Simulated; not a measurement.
Q: Species: Ts. Configuration: [Rn] 5f14 6d9 7s2 7p5 7d1 (a chosen configuration; the ground configuration is not known). Method: scalar-relativistic Kohn-Sham, SOGGA, spin-polarised, spherical densities, point nucleus; open shells are filled with parallel spins first (spin-orbit coupling, left out, can overturn this in heavy ions); computed with a radial shooting solver on a logarithmic mesh with Libxc functionals. Some entries of the table are withheld. Estimate them.

orbital  occ.  eigenvalue (hartree)  <r> (bohr)  <r^2> (bohr^2)
1s up       1             -8092.119    0.008822       0.0001161
1s down     1             -8092.118    0.008822       0.0001161
2s up       1             -1689.002     0.03727        0.001683
2s down     1             -1689.000     0.03727        0.001683
2p up       3             -1205.791     0.03922        0.001901
2p down     3             -1205.789     0.03922        0.001901
3s up       1             -457.6796     0.09831         0.01114
3s down     1             -457.6781     0.09831         0.01114
3p up       3             -330.0220      0.1106         0.01424
3p down     3             -330.0205      0.1106         0.01423
3d up       5             -263.3647      0.1026         0.01229
3d down     5             -263.3625      0.1026         0.01229
4s up       1             -134.3623      0.2099         0.04981
4s down     1             -134.3598      0.2099         0.04981
4p up       3             -93.32614      0.2417         0.06635
4p down     3             -93.32386      0.2417         0.06635
4d up       5             -68.03094      0.2500         0.07179
4d down     5             -68.02832      0.2500         0.07178
4f up       7             -45.44322      0.2362         0.06413
4f down     7             -45.44071      0.2362         0.06413
5s up       1             -37.09164      0.4110          0.1890
5s down     1             -37.08649      0.4110          0.1890
5p up       3             -23.31134      0.4855          0.2643
5p down     3             -23.30663      0.4855          0.2643
5d up       5             -13.92692      0.5442          0.3349
5d down     5             -13.92195      0.5441          0.3348
6s up       1              -8.05178      0.8142          0.7372
6s down     1              -8.03719      0.8136          0.7361
5f up       7              -5.46605      0.6252          0.4508
5f down     7              -5.45876      0.6248          0.4501
6p up       3              -4.09817       1.021           1.163
6p down     3              -4.07383       1.020           1.161
6d up       5              -1.42760       1.328           1.996
6d down     4              -1.39767       1.327           1.992
7s up       1                   (1)       1.803           3.626
7s down     1                   (2)       1.802           3.621
7p up       3                   (3)       2.616           7.723
7p down     2                   (4)       2.623           7.773
7d up       1                   (5)       7.166           63.22

A: 
(1) 7s up eigenvalue (hartree): -1.16246
(2) 7s down eigenvalue (hartree): -1.13142
(3) 7p up eigenvalue (hartree): -0.38796
(4) 7p down eigenvalue (hartree): -0.35655
(5) 7d up eigenvalue (hartree): -0.02470

Cost: the run behind this needed 0.61 s on one thread (processor not recorded).
